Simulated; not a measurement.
Geometry (Å), basis aug-cc-pV(D+d)Z:
```xyz
3

Si    -0.00897    -0.01186     1.03192
Cl     1.13087     1.29297    -0.40031
Cl    -1.12348    -1.28321    -0.44951
```

Output of a run of the program:

```
WARN dft: RAYON_NUM_THREADS=1 ignored (pool sized by the plan → 1); use --threads N
Functional definition: HF
integrals: 0.19 GiB planned
948 factors; integrals over basis functions are off by at most 4.8e-4 eV
mean field: 0.47 GiB planned
mean field evaluation 1: about -32871.7784 eV, gradient 1.0e1 eV
mean field evaluation 2: about -32871.7812 eV, gradient 1.0e1 eV
mean field evaluation 4: about -32872.8563 eV, gradient 1.7e0 eV
mean field evaluation 8: about -32872.9795 eV, gradient 1.8e-1 eV
mean field evaluation 16: about -32872.6455 eV, gradient 5.6e0 eV
mean field evaluation 32: about -32867.8694 eV, gradient 3.7e-3 eV
mean field evaluation 64: about -32869.4860 eV, gradient 8.3e0 eV
mean field evaluation 96: about -32870.6097 eV, gradient 4.5e-2 eV
mean field evaluation 128: about -32871.4173 eV, gradient 3.2e0 eV
mean field evaluation 160: about -32861.8404 eV, gradient 3.1e0 eV
mean field evaluation 192: about -32870.6057 eV, gradient 1.6e-1 eV
mean field evaluation 224: about -32869.7172 eV, gradient 2.6e0 eV
mean field evaluation 256: about -32867.7567 eV, gradient 5.2e0 eV
mean field -32872.98097959 eV, -1208.0597688931 hartree, gradient 1.5e-6 eV, S^2 0.785115; 8 other end points of the search recorded, 0 dependent functions left out
determinant -32872.98097959 eV, -1208.0597688931 hartree, with singles and doubles -32884.44624560 eV, -1208.4811096476 hartree
determinant -32870.63347354 eV, -1207.9734996370 hartree, with singles and doubles -32882.40494126 eV, -1208.4060930967 hartree
determinant -32870.61009097 eV, -1207.9726403436 hartree, with singles and doubles -32882.31878983 eV, -1208.4029270900 hartree
determinant -32869.93916098 eV, -1207.9479841210 hartree, with singles and doubles -32881.67647637 eV, -1208.3793225059 hartree
determinant -32869.80041102 eV, -1207.9428851541 hartree, with singles and doubles -32881.35860641 eV, -1208.3676410003 hartree
15 core orbitals not correlated
reference -32872.98097959 eV, -1208.0597688931 hartree; 10, 9 occupied and 71, 72 virtual orbitals, 948 factors
densities: 0.85 GiB planned
second order -10.46400850 eV of doubles, -0.00000000 eV of singles
coupled cluster: 0.58 GiB planned
cycle   1  -11.45701398 eV  change   -1.3e-1 eV  update   2.4e-2
cycle   2  -11.47362653 eV  change   -1.7e-2 eV  update   6.2e-3
cycle   3  -11.47673090 eV  change   -3.1e-3 eV  update   3.1e-3
cycle   4  -11.47738590 eV  change   -6.5e-4 eV  update   8.5e-4
cycle   5  -11.47752411 eV  change   -1.4e-4 eV  update   3.5e-4
cycle   6  -11.47769830 eV  change   -1.7e-4 eV  update   1.7e-4
cycle   7  -11.47775733 eV  change   -5.9e-5 eV  update   6.9e-5
cycle   8  -11.47776776 eV  change   -1.0e-5 eV  update   2.9e-5
cycle   9  -11.47777078 eV  change   -3.0e-6 eV  update   1.2e-5
cycle  10  -11.47777198 eV  change   -1.2e-6 eV  update   4.2e-6
cycle  11  -11.47777262 eV  change   -6.4e-7 eV  update   1.6e-6
cycle  12  -11.47777274 eV  change   -1.2e-7 eV  update   6.2e-7
perturbative correction -0.39799742 eV, -0.0146261355 hartree
the calculation of the forces begins
mean field evaluation 288: about -32872.9792 eV, gradient 2.2e-2 eV
Total energy: -32884.85674976 eV, -1208.4961953970 hartree
Atom 0 at    -0.008970    -0.011858     1.031918 Å, force    -0.002745    -0.003629     0.315769 eV/Å
Atom 1 at     1.130867     1.292974    -0.400307 Å, force     0.084458     0.096762    -0.156071 eV/Å
Atom 2 at    -1.123480    -1.283208    -0.449508 Å, force    -0.081713    -0.093133    -0.159698 eV/Å
Dipole moment:     0.001268     0.001676    -0.145816 e Å
```

Task: Write an input that produces this run.

Result: This is not unique; one that fits is 
```yaml
crystal:
  periodic: [false, false, false]
  atoms:
    - {symbol: Si, position_ang: [-0.00897005, -0.01185831, 1.03191828]}
    - {symbol: Cl, position_ang: [1.13086683, 1.29297351, -0.40030734]}
    - {symbol: Cl, position_ang: [-1.12347973, -1.28320784, -0.44950771]}
basis:
  gaussian:
    orbitals: aug-cc-pV_D+d_Z.json
total_charge: -1
magnetization: {spin_polarized: true, initial_magnetization: 1}
correlation: {method: ccsd_t, electrons: outside_noble_gas}
output: {forces: true}
``` A basis named .json is the Basis Set Exchange file of that set.

Keys are those of the program.
